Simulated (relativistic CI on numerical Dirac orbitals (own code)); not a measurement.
# One change at a time: Th LXV

Base calculation: Dirac-Coulomb-Breit CI, separate exchange-only KLI orbitals for each configuration, model QED, unscaled Slater integrals.

CI space (outside the closed core [Ne]): 3s2 3p6 3d8, 3s2 3p5 3d9, 3s2 3p4 3d10, 3s 3p6 3d9, 3p6 3d10, 3s 3p5 3d10, 3s2 3p6 3d7 4s, 3s2 3p6 3d7 4p, 3s2 3p4 3d9 4s, 3s2 3p6 3d7 4d, 3s2 3p4 3d9 4p, 3s2 3p5 3d8 4s, 3s2 3p6 3d7 4f, 3s2 3p4 3d9 4d, 3s2 3p5 3d8 4p, 3s 3p5 3d9 4s, 3s2 3p6 3d6 4s2, 3s 3p5 3d9 4p, 3s2 3p5 3d8 4d, 3s2 3p6 3d6 4s 4p, 3s 3p6 3d8 4s, 3s 3p5 3d9 4d, 3s2 3p5 3d8 4f, 3s2 3p6 3d7 5s, 3s2 3p6 3d6 4s 4d, 3p6 3d9 4s, 3s2 3p6 3d6 4p2, 3s2 3p6 3d7 5p, 3s2 3p5 3d7 4s2, 3s 3p6 3d8 4p, 3s2 3p6 3d6 4p 4d, 3p6 3d9 4p, 3s2 3p6 3d7 5d, 3s2 3p5 3d7 4s 4p, 3s2 3p6 3d7 5f, 3s2 3p6 3d7 5g. Levels of other configurations are missing.

Variants: (1) configuration mixing switched off; (2) non-relativistic limit. Shifts of the energy above 3s2 3p6 3d8 3F_4, in eV, for the lowest level and the first level of each name with at least 55 % of one term (blank where a level changes its place among those of its configuration and J or its character, or is not in the variant):

| Level | Base | Δ(1) | Δ(2) |
| --- | --- | --- | --- |
| 3s2 3p6 3d8 3F_4 | 0.00 | 0.00 | 0.00 |
| 3s2 3p6 3d8 3F_3 | 169.67 | -0.10 | -169.67 |
| 3s2 3p6 3d8 1G_4 | 188.00 | 0.00 | -164.11 |
| 3s2 3p6 3d8 3P_1 | 189.61 | +0.36 | -172.22 |
| 3s2 3p6 3d8 3F_2 | 348.56 | +0.12 |  |
| 3s2 3p5 3d9 3F°_4 | 644.61 | -0.60 | -200.76 |
| 3s2 3p5 3d9 3D°_3 | 678.25 | +0.24 |  |
| 3s2 3p5 3d9 1P°_1 | 692.64 | +1.22 |  |
| 3s2 3p5 3d9 3P°_0 | 844.17 | +0.21 | -377.29 |
| 3s2 3p5 3d9 3F°_3 | 845.83 | -0.31 |  |
| 3s2 3p4 3d10 3P_2 | 1329.71 | +1.25 | -412.67 |
| 3s2 3p4 3d10 1S_0 | 1357.38 | -0.45 |  |
| 3s2 3p5 3d9 3F°_2 | 1654.80 | -0.38 |  |
| 3s 3p6 3d9 3D_3 | 1825.12 | +0.97 | -1108.49 |

At this charge energies of transitions that change n are usually good to better than 1 %, and those within a shell (Δn = 0) to a few per cent.

Ionisation energy from the two ground configurations alone: base 7298.35 eV. The NIST ASD value (theoretical) is 7299 eV.

LS names give the leading component of a level, which can be under half, so a name can repeat, a term be missing and a line seem to break the LS rules.

Cost: 3 timed runs behind this took 6.6 to 11 s of wall time each, on one thread (processor not recorded).
